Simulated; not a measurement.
One start relaxed at several levels (unnamed code in def2-TZVP with def2 ECPs; the program runs unrestricted): IrS, multiplicity 6.

```xyz
2

Ir    -0.0071    -0.0254    -1.0906
S      0.0071     0.0254     1.0906
```
Charge 0, spin multiplicity 6.

Bonds are judged by distance (1.2 times the sum of covalent radii, 1.32 for bridging hydrogen, 1.5 where pieces are held stiffly; atoms across a flat four-ring of two O, N, S or halogen bridges, and doubly bridged s-block atoms, are not joined).

The multiplicity alone is fixed; the levels may sit in different spatial states. CCSD(T) was run as well and is left out as doubtful (T1 = 0.059).

```tsv
level	first stationary point	lowering from it (kcal/mol)	final structure	point group	Ir–S bonds (Å)	lowest mode (cm⁻¹)	rough cost (core-s, shared machine)
PBE	minimum	0.0	same bonds	C∞v	2.194	406	50
r2SCAN	minimum	0.0	same bonds	C∞v	2.177	424	40
B3LYP (VWN5)	minimum	0.0	same bonds	C∞v	2.204	399	20
PBE0	minimum	0.0	same bonds	C∞v	2.167	434	20
```

Spin–orbit coupling is left out, which matters for heavy atoms.
PBE: At this level the state lies 40.2 kcal/mol above the end found at multiplicity 4.
PBE: At the end point <S²> = 8.75.
r2SCAN: At this level the state lies 34.7 kcal/mol above the end found at multiplicity 4.
r2SCAN, B3LYP (VWN5), PBE0: At the end point <S²> = 8.76.
B3LYP (VWN5): At this level the state lies 39.7 kcal/mol above the end found at multiplicity 4.
PBE0: At this level the state lies 36.0 kcal/mol above the end found at multiplicity 4.
